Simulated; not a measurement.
`[CH3][GeH2][CH2]Cl` + `[NH2][Mo](=[O])(=[S])[Cl]` → `[NH2][GeH2][CH2]Cl` + `[CH3][Mo](=[O])(=[S])[Cl]`  (redistribution)

Calculated with an electronic-structure code (gas phase, PBE0-D4/def2-TZVP geometries, no zero-point term in ΔE). CBS: MP2 limit from def2 TZ/QZ plus the TZ coupled-cluster correction, frozen cores. Functionals use def2-TZVPP. B3LYP here is the variant with VWN-RPA as its local correlation; programs differ in this. def2 core potentials past Kr. For Ge, Mo outer-core shells are correlated without core-valence functions, which leaves a few kJ/mol of doubt a bond. Scalar relativity is left out up to krypton. Each species was taken in one conformer, which may not be the lowest.

```csv
level,ΔE (kJ/mol)
B3LYP,71.9
CCSD/CBS(def2),61.9
```

(1) What does CCSD(T)/CBS give? (Estimate.)

Largest T1 diagnostic among the species: 0.025, so the coupled-cluster value is less sure than usual.

Answers

(1) The program gave: +65.7 kJ/mol. The listed levels differ from it by 6.2, -3.8 kJ/mol.

From PBE to PBE0 (25 % exact exchange), in def2-TZVPP and without D4, ΔE moves by −3.7 kJ/mol. In def2-TZVPP, CCSD(T) changes the Hartree–Fock value by +9.8 kJ/mol (the triples alone add +3.9 kJ/mol) and MP2 changes it by +15.0 kJ/mol.

CCSD(T)/CBS has its own doubt, a few kJ/mol and more with outer-core shells, so smaller differences from it don't rank the levels.

Wall times of runs on species here (7 to 11 atoms): PBE0-D4/def2-TZVPP single point (4 runs), 2.3 to 6 s each; CCSD(T)/def2-TZVPP single point (4 runs), 69 s to 3.8 min each. They ran on 4 threads of Arm Neoverse V1 or Intel Xeon 6975P-C (where recorded). Some hosts were shared with other jobs. The program was a development build.
